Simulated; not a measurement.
Values are calculated unless marked as measured or tabulated.
Species: Rn II. Configuration: [Hg] 6p4 6d1 (not the ground configuration).

Level of theory: scalar-relativistic Kohn-Sham, PW91, spin-polarised, spherical densities, point nucleus; open shells are filled with parallel spins first (spin-orbit coupling, left out, can overturn this in heavy ions) (a radial shooting solver on a logarithmic mesh with Libxc functionals).

Energy parts (eV):
| part | energy |
|---|---|
| total | -641040.02 |
| kinetic | 735737.75 |
| electron-nucleus | -1607860.40 |
| Hartree | 242543.38 |
| exchange-correlation | -11460.75 |

Orbitals (lengths in bohr, moments of r in powers of bohr; <r^-3> diverges for s and p1/2; r(90%) holds 90 % of the orbital's charge):
| orbital | occ. | eigenvalue (eV) | <1/r> | r(90%) | <r^4> | <r^-3> |
|---|---|---|---|---|---|---|
| 1s up | 1 | -98673.13 | 109.5 | 0.0277 | 2.775e-07 | - |
| 1s down | 1 | -98673.09 | 109.5 | 0.0277 | 2.775e-07 | - |
| 2s up | 1 | -17978.30 | 25.75 | 0.0985 | 0.00003925 | - |
| 2s down | 1 | -17978.27 | 25.75 | 0.0985 | 0.00003925 | - |
| 2p up | 3 | -15240.05 | 22.18 | 0.0947 | 0.00003375 | 35880 |
| 2p down | 3 | -15240.01 | 22.18 | 0.0947 | 0.00003375 | 35880 |
| 3s up | 1 | -4418.768 | 9.526 | 0.239 | 0.001397 | - |
| 3s down | 1 | -4418.737 | 9.526 | 0.239 | 0.001397 | - |
| 3p up | 3 | -3644.883 | 8.506 | 0.248 | 0.001598 | 8477 |
| 3p down | 3 | -3644.848 | 8.506 | 0.248 | 0.001598 | 8477 |
| 3d up | 5 | -2905.169 | 7.949 | 0.233 | 0.001228 | 995.2 |
| 3d down | 5 | -2905.134 | 7.949 | 0.233 | 0.001228 | 995.2 |
| 4s up | 1 | -1063.099 | 4.127 | 0.510 | 0.02951 | - |
| 4s down | 1 | -1063.044 | 4.127 | 0.510 | 0.02951 | - |
| 4p up | 3 | -809.8338 | 3.680 | 0.552 | 0.04011 | 2143 |
| 4p down | 3 | -809.7765 | 3.680 | 0.552 | 0.04011 | 2143 |
| 4d up | 5 | -532.1526 | 3.318 | 0.592 | 0.05226 | 225.5 |
| 4d down | 5 | -532.0883 | 3.318 | 0.592 | 0.05225 | 225.5 |
| 4f up | 7 | -229.5064 | 2.951 | 0.639 | 0.07189 | 47.99 |
| 4f down | 7 | -229.4354 | 2.951 | 0.639 | 0.07184 | 48.00 |
| 5s up | 1 | -214.4525 | 1.793 | 1.09 | 0.6188 | - |
| 5s down | 1 | -214.2889 | 1.792 | 1.09 | 0.6184 | - |
| 5p up | 3 | -140.5306 | 1.544 | 1.25 | 1.056 | 446.8 |
| 5p down | 3 | -140.3668 | 1.544 | 1.25 | 1.051 | 446.9 |
| 5d up | 5 | -58.9709 | 1.222 | 1.59 | 2.779 | 34.54 |
| 5d down | 5 | -58.6688 | 1.226 | 1.58 | 2.704 | 34.78 |
| 6s up | 1 | -34.0913 | 0.7101 | 2.61 | 20.22 | - |
| 6s down | 1 | -32.7012 | 0.7192 | 2.59 | 19.59 | - |
| 6p up | 3 | -18.9028 | 0.5549 | 3.33 | 52.99 | 56.29 |
| 6p down | 1 | -17.1746 | 0.5578 | 3.35 | 54.47 | 57.63 |
| 7s up | 0 | -7.0762 | 0.2758 | 6.61 | 818.4 | - |
| 7s down | 0 | -6.0846 | 0.2716 | 6.50 | 790.9 | - |
| 6d up | 1 | -5.6170 | 0.3228 | 5.96 | 536.8 | 2.004 |

The highest occupied level is 6d up at -5.617 eV. The configuration is held as typed, so some empty levels lie below it. Summed over all electrons, <r^2> = 74.73 bohr^2, which gives a Langevin (diamagnetic) susceptibility term of -59.2 x 10^-6 cm^3/mol. The density falls to 0.001 e/bohr^3 at r = 4.62 bohr. Spin moment in Bohr magnetons: 3.

Run time: the run behind this needed 0.4 s on one thread (processor not recorded).
